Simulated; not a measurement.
```yaml
crystal:
  periodic: [false, false, false]
  atoms:
    - {symbol: C, position_ang: [4.611929, -0.630945, -0.169210]}
    - {symbol: C, position_ang: [3.268355, -0.042747, -0.395032]}
    - {symbol: O, position_ang: [2.875306, 0.646531, -1.269135]}
    - {symbol: S, position_ang: [2.091963, -0.492559, 1.050374]}
    - {symbol: C, position_ang: [0.417313, -0.293308, 0.432017]}
    - {symbol: C, position_ang: [0.119630, -0.814310, -0.974288]}
    - {symbol: C, position_ang: [-1.327724, -0.452836, -1.330923]}
    - {symbol: C, position_ang: [-1.476033, 1.074515, -1.319281]}
    - {symbol: C, position_ang: [-1.182759, 1.590619, 0.081387]}
    - {symbol: C, position_ang: [-2.138278, 0.987436, 1.099579]}
    - {symbol: C, position_ang: [-1.983127, -0.538172, 1.079897]}
    - {symbol: C, position_ang: [-2.290956, -1.076000, -0.319154]}
    - {symbol: C, position_ang: [-0.542829, -0.897562, 1.463615]}
    - {symbol: C, position_ang: [0.287693, 1.294329, 0.466624]}
    - {symbol: H, position_ang: [4.541931, -1.731325, -0.174742]}
    - {symbol: H, position_ang: [5.289641, -0.293642, -0.964967]}
    - {symbol: H, position_ang: [4.999497, -0.327413, 0.816559]}
    - {symbol: H, position_ang: [0.246806, -1.909018, -0.979406]}
    - {symbol: H, position_ang: [0.810000, -0.386649, -1.712919]}
    - {symbol: H, position_ang: [-1.536511, -0.835309, -2.341850]}
    - {symbol: H, position_ang: [-0.799861, 1.537445, -2.055749]}
    - {symbol: H, position_ang: [-2.502850, 1.350854, -1.607713]}
    - {symbol: H, position_ang: [-1.229428, 2.697453, 0.109450]}
    - {symbol: H, position_ang: [-3.174808, 1.261411, 0.846611]}
    - {symbol: H, position_ang: [-1.938680, 1.386607, 2.107181]}
    - {symbol: H, position_ang: [-2.660509, -0.990857, 1.820024]}
    - {symbol: H, position_ang: [-2.204665, -2.174994, -0.334181]}
    - {symbol: H, position_ang: [-3.331095, -0.839569, -0.592871]}
    - {symbol: H, position_ang: [-0.306911, -0.530271, 2.476058]}
    - {symbol: H, position_ang: [-0.420027, -1.992548, 1.474658]}
    - {symbol: H, position_ang: [0.504069, 1.681716, 1.473594]}
    - {symbol: H, position_ang: [0.982917, 1.741128, -0.256185]}
basis:
  gaussian: {orbitals: def2-TZVP, initial_orbitals: start.molden}
total_charge: 1
magnetization: {spin_polarized: true, initial_magnetization: 1}
hamiltonian: {xc: pbe0, dispersion: d4}
scf: {omitted_lower_state_checks: [starts]}
output: {orbitals: {seedname: orbitals}}
```

The file start.molden holds the orbitals of an earlier run on this structure, at another level or in another basis.

```sh
$ dft run in.yaml --threads 4 --pin off --events-out ev --progress --plain --max-ram 6963MiB
```

Problem. Does this run fit into the memory that it is given?

Solution. No. It has 548 basis functions, and the program plans for 10 GiB where 7 GiB are given.

Run time: the PBE0-D4/def2-TZVP single point behind this (32 atoms in its input) lasted 22 s of wall time on 4 threads of Arm Neoverse V2. The host was shared with other jobs. The program was a development build.
